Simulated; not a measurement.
Q: The uranium ion U12+ is in [Hg]. Method: Dirac Kohn-Sham, PBE, spin-unpolarised, spherical densities, finite nucleus; Fermi nuclear charge, rms radius of each element as measured or else 0.836 A^(1/3) + 0.57 fm; computed with a radial shooting solver on a logarithmic mesh with Libxc functionals. Sub-shells are occupied by j as written (lower j first in brackets). One electron is removed from 6s1/2, 5p3/2, 5d3/2, 5d5/2 in turn, with full relaxation. Which removal costs least, and what does each cost?

A: 6s1/2 213.95 eV; 5d5/2 283.08 eV; 5d3/2 292.06 eV; 5p3/2 384.84 eV. The 6s1/2 electron leaves first.

Cost: 5 timed runs behind this took 0.17 to 0.18 s of wall time each (median 0.17 s), on one thread (processor not recorded).
